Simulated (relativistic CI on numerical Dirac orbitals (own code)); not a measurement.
Line list: Electric-dipole lines, Mt62+

Calculated at this level of theory: Dirac-Coulomb-Breit CI, orbitals from a KLI potential per configuration, QED by a radiative potential, unscaled Slater integrals (own radial code, finite nucleus).

CI space (outside the closed core [Ar] 3d10): 4s2.4p6.4d10.4f, 4s2.4p6.4d9.4f2, 4s2.4p5.4d10.4f2, 4s2.4p6.4d10.5s, 4s2.4p6.4d10.5p, 4s.4p6.4d10.4f2, 4s2.4p6.4d9.4f.5s, 4s2.4p6.4d10.5d, 4s2.4p6.4d9.4f.5p, 4s2.4p6.4d10.5f, 4s2.4p6.4d10.5g, 4s2.4p5.4d10.4f.5s, 4s2.4p6.4d10.6s, 4s2.4p6.4d9.4f.5f, 4s2.4p6.4d10.6p, 4s2.4p6.4d10.6d, 4s2.4p6.4d10.6f, 4s.4p6.4d10.5s2, 4s2.4p6.4d10.7s, 4s2.4p6.4d10.7p, 4s.4p6.4d10.4f.5p, 4s2.4p6.4d10.8s, 4s.4p6.4d10.5s.5d, 4p6.4d10.4f3, 4p6.4d9.4f4, 4p5.4d10.4f4, 4p6.4d9.4f3.5s. Double excitations out of closed p, d and f shells are left out; levels of such configurations are missing from the list, as are those of other unlisted configurations, and high levels can miss mixing partners. These lack a partner that the ground configuration has and come out too high: 4s2.4p6.4d9.4f.5p, 4s2.4p5.4d10.4f.5s, 4s2.4p6.4d9.4f.5f.

```tsv
λ vac (nm)	Lower	Upper	A (s⁻¹)	E lower (eV)	E upper (eV)
0.70915	4s2.4p6.4d10.4f 2F°_5/2 [1]	4s2.4p6.4d10.5g 2G_7/2 [354]	1.15e+14	0.00	1748.36
0.72332	4s2.4p6.4d10.4f 2F°_7/2 [2]	4s2.4p6.4d10.5g 2G_9/2 [355]	1.19e+14	40.29	1754.38
0.75864	4s2.4p6.4d10.4f 2F°_7/2 [2]	4s2.4p5.4d10.4f.5s 2D_5/2 [319]	2.04e+13	40.29	1674.60
0.75865	4s2.4p6.4d10.4f 2F°_7/2 [2]	4s2.4p5.4d10.4f.5s 2F_7/2 [318]	2.06e+13	40.29	1674.58
0.75980	4s2.4p6.4d10.4f 2F°_5/2 [1]	4s2.4p5.4d10.4f.5s 2F_5/2 [299]	2.47e+13	0.00	1631.81
0.76053	4s2.4p6.4d10.4f 2F°_5/2 [1]	4s2.4p5.4d10.4f.5s 2F_7/2 [298]	1.11e+13	0.00	1630.23
0.76288	4s2.4p6.4d10.4f 2F°_5/2 [1]	4s2.4p5.4d10.4f.5s 2G_7/2 [294]	1.28e+13	0.00	1625.22
0.76386	4s2.4p6.4d10.4f 2F°_7/2 [2]	4s2.4p5.4d10.4f.5s 2G_9/2 [309]	1.51e+13	40.29	1663.43
0.79582	4s2.4p6.4d10.4f 2F°_7/2 [2]	4s2.4p6.4d9.4f.5p 2F_7/2 [272]	1.69e+13	40.29	1598.24
0.79584	4s2.4p6.4d10.4f 2F°_5/2 [1]	4s2.4p6.4d9.4f.5p 2F_5/2 [251]	2.02e+13	0.00	1557.90
0.79829	4s2.4p6.4d10.4f 2F°_5/2 [1]	4s2.4p6.4d9.4f.5p 2G_7/2 [245]	1.58e+13	0.00	1553.12
0.79925	4s2.4p6.4d10.4f 2F°_7/2 [2]	4s2.4p6.4d9.4f.5p 2G_9/2 [266]	1.94e+13	40.29	1591.55
0.88967	4s2.4p6.4d10.4f 2F°_5/2 [1]	4s2.4p6.4d9.4f.5p 2F_5/2 [227]	1.12e+13	0.00	1393.60
0.89199	4s2.4p6.4d10.4f 2F°_7/2 [2]	4s2.4p6.4d9.4f.5p 2F_7/2 [235]	1.78e+13	40.29	1430.27
0.89319	4s2.4p6.4d10.4f 2F°_7/2 [2]	4s2.4p6.4d9.4f.5p 2H_9/2 [234]	7.20e+12	40.29	1428.40
0.89423	4s2.4p6.4d10.4f 2F°_7/2 [2]	4s2.4p6.4d9.4f.5p 2D_5/2 [233]	1.02e+13	40.29	1426.78
0.89709	4s2.4p6.4d10.4f 2F°_7/2 [2]	4s2.4p6.4d9.4f.5p 2G_9/2 [231]	1.01e+13	40.29	1422.37
0.89801	4s2.4p6.4d10.4f 2F°_5/2 [1]	4s2.4p6.4d9.4f.5p 2G_7/2 [222]	1.31e+13	0.00	1380.65
1.1438	4s2.4p6.4d9.4f2 2L_15/2 [82]	4s2.4p5.4d10.4f2 2K°_13/2 [302]	2.70e+13	550.58	1634.51
1.1467	4s2.4p6.4d9.4f2 4K_13/2 [72]	4s2.4p5.4d10.4f2 4I°_11/2 [289]	2.66e+13	541.81	1623.00
2.1875	4s2.4p6.4d10.4f 2F°_5/2 [1]	4s2.4p6.4d9.4f2 2F_5/2 [90]	1.56e+13	0.00	566.78
2.1987	4s2.4p6.4d10.4f 2F°_7/2 [2]	4s2.4p6.4d9.4f2 2D_5/2 [106]	1.35e+13	40.29	604.19
2.2008	4s2.4p6.4d10.4f 2F°_5/2 [1]	4s2.4p6.4d9.4f2 2D_3/2 [87]	1.30e+13	0.00	563.36
2.2094	4s2.4p6.4d10.4f 2F°_7/2 [2]	4s2.4p6.4d9.4f2 2F_7/2 [105]	1.45e+13	40.29	601.46
2.2375	4s2.4p6.4d10.4f 2F°_7/2 [2]	4s2.4p6.4d9.4f2 2G_9/2 [101]	9.18e+12	40.29	594.42
2.2883	4s2.4p6.4d10.4f 2F°_5/2 [1]	4s2.4p6.4d9.4f2 4H_7/2 [73]	2.08e+12	0.00	541.83
2.3034	4s2.4p6.4d10.4f 2F°_5/2 [1]	4s2.4p6.4d9.4f2 2G_7/2 [71]	4.63e+12	0.00	538.26
2.5716	4s2.4p6.4d9.4f2 2L_17/2 [23]	4s2.4p5.4d10.4f2 2K°_15/2 [129]	3.41e+12	419.17	901.30
2.5754	4s2.4p6.4d9.4f2 4I_13/2 [25]	4s2.4p5.4d10.4f2 4H°_11/2 [128]	2.57e+12	419.83	901.24
2.5767	4s2.4p6.4d9.4f2 2K_13/2 [6]	4s2.4p5.4d10.4f2 2I°_11/2 [113]	3.51e+12	375.58	856.75
2.5772	4s2.4p6.4d9.4f2 4G_7/2 [5]	4s2.4p5.4d10.4f2 4G°_7/2 [112]	1.46e+12	373.69	854.77
2.5780	4s2.4p6.4d9.4f2 4K_17/2 [45]	4s2.4p5.4d10.4f2 4I°_15/2 [144]	3.38e+12	451.66	932.59
2.5786	4s2.4p6.4d9.4f2 4K_15/2 [16]	4s2.4p5.4d10.4f2 4I°_13/2 [123]	3.43e+12	411.62	892.44
2.5837	4s2.4p6.4d9.4f2 4I_11/2 [9]	4s2.4p5.4d10.4f2 4H°_9/2 [115]	2.56e+12	380.50	860.37
2.5847	4s2.4p6.4d9.4f2 4H_13/2 [21]	4s2.4p5.4d10.4f2 4G°_11/2 [125]	3.16e+12	416.34	896.02
2.5869	4s2.4p6.4d9.4f2 4F_5/2 [3]	4s2.4p5.4d10.4f2 4G°_5/2 [111]	1.48e+12	369.13	848.39
2.5901	4s2.4p6.4d9.4f2 4F_3/2 [4]	4s2.4p5.4d10.4f2 4G°_5/2 [111]	1.67e+12	369.70	848.39
2.5915	4s2.4p6.4d9.4f2 2H_9/2 [13]	4s2.4p5.4d10.4f2 2G°_7/2 [118]	3.19e+12	389.28	867.70
2.6019	4s2.4p6.4d9.4f2 4H_11/2 [19]	4s2.4p5.4d10.4f2 4G°_9/2 [122]	2.13e+12	414.74	891.25
2.6022	4s2.4p6.4d9.4f2 4H_9/2 [7]	4s2.4p5.4d10.4f2 4G°_7/2 [112]	1.90e+12	378.32	854.77
2.7339	4s2.4p6.4d10.4f 2F°_5/2 [1]	4s2.4p6.4d9.4f2 2G_7/2 [47]	2.48e+12	0.00	453.51
2.7373	4s2.4p6.4d10.4f 2F°_5/2 [1]	4s2.4p6.4d9.4f2 2D_3/2 [46]	2.00e+12	0.00	452.94
2.7720	4s2.4p6.4d10.4f 2F°_7/2 [2]	4s2.4p6.4d9.4f2 4F_7/2 [62]	1.82e+12	40.29	487.57
2.7956	4s2.4p6.4d10.4f 2F°_5/2 [1]	4s2.4p6.4d9.4f2 4G_5/2 [44]	1.45e+12	0.00	443.50
2.8082	4s2.4p6.4d10.4f 2F°_7/2 [2]	4s2.4p6.4d9.4f2 2H_9/2 [61]	1.10e+12	40.29	481.81
```

Terms are leading LS components. Brackets give the number of a level in order of energy, since labels repeat. The list gives strong lines, with weight on those to low levels, without lines whose two gauges differ by over a factor of 2.5, among the lowest 400 of 3043 levels, so that lines to higher ones, which can be the strongest, are missing. Levels whose partners in the same complex of configurations lie outside the list can be far off, and so can their lines. Rates are taken at the computed energies, electric ones in the length gauge.

At this charge energies of transitions that change n are usually good to better than 1 %, and those within a shell (Δn = 0) to a few per cent.

LS names give the leading component of a level, which can be under half, so a name can repeat, a term be missing and a line seem to break the LS rules.

The run behind this took 3.7 s of wall time on one thread of Arm Neoverse V1. The host was shared with other jobs, which can slow a run.
